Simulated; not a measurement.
Species: neutral darmstadtium. Configuration: [Rn] 5f14 6d9 7s1 (a chosen configuration; the ground configuration is not known). Method: Dirac Kohn-Sham, LDA (Slater exchange, Perdew-Wang correlation), spin-unpolarised, spherical densities, point nucleus; open shells are shared between the two j in proportion to 2j + 1; computed with a radial shooting solver on a logarithmic mesh with Libxc functionals.

Normalised radial functions P(r) = r R(r) (large component), r in bohr:

r	5f5/2	6p3/2	7s1/2
0.0005377	0.0000	0.0009	0.0348
0.0008552	0.0000	0.0021	0.0436
0.001371	0.0000	0.0049	0.0530
0.00218	0.0000	0.0109	0.0605
0.003496	0.0000	0.0240	0.0622
0.00556	0.0001	0.0497	0.0508
0.008913	0.0004	0.0966	0.0174
0.01429	0.0021	0.1641	-0.0381
0.02273	0.0096	0.2159	-0.0855
0.03644	0.0408	0.1536	-0.0576
0.05795	0.1441	-0.0998	0.0691
0.0929	0.3971	-0.2903	0.1052
0.1478	0.7018	0.0846	-0.1106
0.2369	0.5140	0.3690	-0.0721
0.3798	-0.5284	-0.3999	0.2315
0.604	-1.2815	-0.2429	-0.1617
0.9683	-0.8889	0.9236	-0.2424
1.54	-0.2719	0.8307	0.4603
2.469	-0.0339	0.2182	0.6933
3.927	-0.0014	0.0177	0.3542
6.295	0.0000	0.0002	0.0693

5f5/2: eigenvalue -57.936 eV, 1 radial node at r = 0.308 bohr, <r> = 0.745 bohr, 90 % of the charge inside 1.13 bohr. 6p3/2: eigenvalue -45.538 eV, 4 radial nodes at r = 0.0497, 0.138, 0.308, 0.664 bohr, <r> = 1.30 bohr, 90 % of the charge inside 1.86 bohr. 7s1/2: eigenvalue -8.425 eV, 6 radial nodes at r = 0.0105, 0.0461, 0.120, 0.260, 0.529, 1.15 bohr, <r> = 2.63 bohr, 90 % of the charge inside 3.89 bohr.

The run behind this took 0.34 s of wall time on one thread (processor not recorded).
